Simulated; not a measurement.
Values are calculated unless marked as measured or tabulated.
Sn2+, configuration [Kr] 4d10 5s2 5p(up 0, down 0).

Code: a radial shooting solver on a logarithmic mesh with Libxc functionals. Model: scalar-relativistic Kohn-Sham, LDA (Slater exchange, Perdew-Wang correlation), spin-polarised, spherical densities, finite nucleus; Fermi nuclear charge, rms radius 4.6519 fm.

Energy parts (Ry):
total: -12341.84378
kinetic: 12881.85785
electron-nucleus: -29793.25721
Hartree: 4887.38539
exchange-correlation: -317.82981

Orbitals (lengths in bohr, moments of r in powers of bohr; <r^-3> diverges for s and p1/2):
orbital  occ.  eigenvalue (Ry)      <r>      <r^4>   <1/r>  <r^-3>
1s          2        -2131.175  0.02908  3.417e-06   53.03       -
2s          2        -322.9042   0.1256  0.0005943   12.10       -
2p          6        -290.1968   0.1096  0.0004268   11.64    4692
3s          2        -63.31870   0.3399    0.02664   4.294       -
3p          6        -52.62717   0.3381    0.02814   4.091   868.4
3d         10        -36.11224   0.3148    0.02557   3.863   119.5
4s          2        -11.11597   0.8182     0.8580   1.700       -
4p          6         -7.87517   0.8854      1.251   1.542   158.3
4d         10         -3.18927    1.093      3.657   1.223   14.77
5s          2         -1.94986    2.204      44.78  0.5849       -
5p          0         -1.33235    2.644      95.10  0.4813   15.28

The highest occupied level is 5s at -26.529 eV. Summed over all electrons, <r^2> = 34.36 bohr^2, which gives a Langevin (diamagnetic) susceptibility term of -27.2 x 10^-6 cm^3/mol.

Time and hardware: the calculation behind this took 0.26 s of wall time on one thread (processor not recorded).
